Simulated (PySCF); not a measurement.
B(H)2(OH)(MeCN) (C2H6BNO), SMILES BO.N#CC (of its parts, which are bonded in the computed structure), neutral, multiplicity 1. Atoms are numbered in the order given.

```xyz
11

B      1.2351    -0.4715    -1.1158
H      1.4888    -1.6486    -0.8711
H      2.1403     0.3095    -0.8561
O      0.5363    -0.1666    -2.3051
H      0.0726    -0.9375    -2.6467
C     -1.3357     0.5865     2.1863
C     -0.4805     0.1926     1.0778
N      0.2002    -0.1111     0.1994
H     -1.5831    -0.2892     2.8049
H     -2.2671     1.0259     1.7987
H     -0.8215     1.3335     2.8097
```
Charge 0, spin multiplicity 1.

The structure is a stationary point at B3LYP-D3(BJ)/def2-SVP. The structure was generated by enumeration; whether it is a known compound was not checked.

Method: PBE0/pcSseg-1 in PySCF.

GIAO shieldings, no solvent; atoms alike by connectivity are averaged. δ = σ(ref) − σ: ¹¹B against BF3 (σ = 88.8 ppm); ¹H against TMS (σ = 31.56 ppm); ¹⁷O against H2O (σ = 334.2 ppm); ¹³C against TMS (σ = 186.3 ppm); ¹⁵N against NH3 (σ = 267.4 ppm), references at their B3LYP-D3(BJ)/def2-TZVP geometries, non-relativistic.

| atoms | nucleus | count | δ (ppm) |
|---|---|---|---|
| B1 | ¹¹B | 1 | … |
| H2, H3 | ¹H | 2 | 3.76 |
| H9, H10, H11 | ¹H | 3 | … |
| H5 | ¹H | 1 | 1.03 |
| O4 | ¹⁷O | 1 | … |
| C7 | ¹³C | 1 | … |
| C6 | ¹³C | 1 | 4.3 |
| N8 | ¹⁵N | 1 | 260.0 |

Problem. What belongs in the gaps? (The exact figures need the calculation; the answer reports its results.)

Solution. 
- B1, δ (ppm): -15.2
- O4, δ (ppm): 41.5
- H9, H10, H11, δ (ppm): 2.48
- C7, δ (ppm): 119.2
